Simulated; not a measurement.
Intended: C6H11O2 (SMILES CCC[CH]OC(C)=O), doublet (typed; the unrestricted solution is spin-contaminated), geometry from GFN2-xTB, MP2/STO-3G.

Input for the program:
Input:
```yaml
crystal:
  periodic: [false, false, false]
  atoms:
    - {symbol: C, position_ang: [-2.43892695, 0.73525158, -1.20292531]}
    - {symbol: C, position_ang: [-2.68613443, -0.47005965, -0.30645903]}
    - {symbol: C, position_ang: [-1.41213080, -1.32036800, -0.13220164]}
    - {symbol: C, position_ang: [-0.34023799, -0.58244925, 0.56145168]}
    - {symbol: O, position_ang: [0.80244250, -0.32971528, -0.10352844]}
    - {symbol: C, position_ang: [1.77923886, 0.41022206, 0.47069981]}
    - {symbol: C, position_ang: [2.96104545, 0.54625189, -0.44912569]}
    - {symbol: O, position_ang: [1.68008295, 0.88713365, 1.57830160]}
    - {symbol: H, position_ang: [-3.34995736, 1.31769669, -1.31784557]}
    - {symbol: H, position_ang: [-2.10743846, 0.41702231, -2.18898452]}
    - {symbol: H, position_ang: [-1.67239038, 1.37620481, -0.77351093]}
    - {symbol: H, position_ang: [-3.02552388, -0.13496139, 0.67498953]}
    - {symbol: H, position_ang: [-3.46778046, -1.09740177, -0.73876555]}
    - {symbol: H, position_ang: [-1.68083452, -2.21165249, 0.44653091]}
    - {symbol: H, position_ang: [-1.04558782, -1.63837641, -1.10936420]}
    - {symbol: H, position_ang: [-0.44991665, -0.17053343, 1.55160854]}
    - {symbol: H, position_ang: [2.81166249, -0.04580252, -1.34643175]}
    - {symbol: H, position_ang: [3.09022132, 1.59376922, -0.71487885]}
    - {symbol: H, position_ang: [3.86021744, 0.22159643, 0.06982802]}
basis:
  gaussian:
    orbitals: STO-3G
magnetization: {spin_polarized: true, initial_magnetization: 1}
correlation: {method: mp2}
scf: {max_iter: 200}
```

Output, abridged:

```
Error: invalid value for `basis.gaussian`: such a run doesn't read scf.max_iter; remove what it names
```

What went wrong, and how is it mended?

A plane-wave key was typed in a Gaussian-basis run. The program stops before any SCF cycle: `Error: invalid value for 'basis.gaussian': such a run doesn't read scf.max_iter; remove what it names`. Mend: drop it.
```diff
 correlation: {method: mp2}
-scf: {max_iter: 200}
```
The mended run converges to -378.86966 Eh.
